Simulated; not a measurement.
The numbers below are computed, except where a source is named.
The chromium ion Cr7+, 17 electrons, occupied as [He] 2s1 2p6 3s2 3p6 (not the ground configuration). Code: a radial shooting solver on a logarithmic mesh with Libxc functionals. Model: non-relativistic Kohn-Sham, PBE, spin-polarised, spherical densities, point nucleus; open shells are filled with parallel spins first.

Unscreened Slater integrals over Kohn-Sham orbitals (eV). They are taken over the spin-up orbitals.

integral,value
"F0(3p,3p)",29.631
"F2(3p,3p)",15.035
"F0(3p,3s)",29.762
"G1(3p,3s)",19.783
"F0(3p,2p)",39.743
"F2(3p,2p)",8.6610
"G0(3p,2p)",3.4216
"G2(3p,2p)",3.6305
"F0(3p,2s)",38.845
"G1(3p,2s)",2.6574
"F0(3s,3s)",29.930
"F0(3s,2p)",39.507
"G1(3s,2p)",3.5232
"F0(3s,2s)",38.843
"G0(3s,2s)",2.8077
"F0(2p,2p)",96.817
"F2(2p,2p)",45.737
"F0(2p,2s)",89.208
"G1(2p,2s)",51.531
"F0(2s,2s)",84.288

The run behind this took 0.13 s on one thread (processor not recorded).
